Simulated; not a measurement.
Fr4+, configuration [Xe] 4f14 5d10 6s1.5 6p3 7p0.5 (fractional occupations, a model configuration). Calculated with a radial shooting solver on a logarithmic mesh with Libxc functionals: Dirac Kohn-Sham, PBE, spin-unpolarised, spherical densities, point nucleus; open shells fill j = l - 1/2 first.

Radial electron density D(r) = 4 pi r^2 rho(r):

```
   r/bohr * D(r) (the largest magnitude, 165, reaches the edge; | marks zero)
 0.001087 |     *
 0.001276 |       *
 0.001497 |         *
 0.001757 |           *
 0.002061 |              *
   0.0024 |                *
 0.002816 |                    *
 0.003305 |                       *
 0.003878 |                           *
 0.004551 |                               *
 0.005341 |                                   *
 0.006218 |                                      *
 0.007297 |                                         *
 0.008563 |                                          *
  0.01005 |                                           *
  0.01179 |                                          *
  0.01384 |                                        *
  0.01611 |                                       *
  0.01891 |                                      *
  0.02219 |                                      *
  0.02603 |                                         *
  0.03055 |                                             *
  0.03557 |                                                  *
  0.04174 |                                                      *
  0.04898 |                                                      *
  0.05748 |                                                   *
  0.06745 |                                              *
  0.07916 |                                           *
  0.09215 |                                             *
   0.1081 |                                                 *
   0.1269 |                                                    *
   0.1489 |                                                *
   0.1748 |                                        *
   0.2051 |                                *
   0.2388 |                               *
   0.2802 |                                  *
   0.3288 |                                    *
   0.3858 |                               *
   0.4528 |                      *
   0.5271 |               *
   0.6186 |           *
   0.7259 |          *
   0.8519 |        *
   0.9997 |      *
    1.173 |    *
    1.366 |  *
    1.603 | *
    1.881 |*
    2.207 |*
     2.59 *
    3.039 *
    3.538 *
    4.152 *
    4.873 *
    5.718 *
     6.71 *
    7.875 *
    9.168 *
```

D(r) has 4 maxima, at r = 0.00973, 0.0456, 0.127, 0.318 bohr, and minima at 0.0195, 0.0804, 0.228 bohr, inside which lie 2.05, 10.93, 30.09 electrons.

The calculation behind this took 0.2 s (wall time) on one thread (processor not recorded).
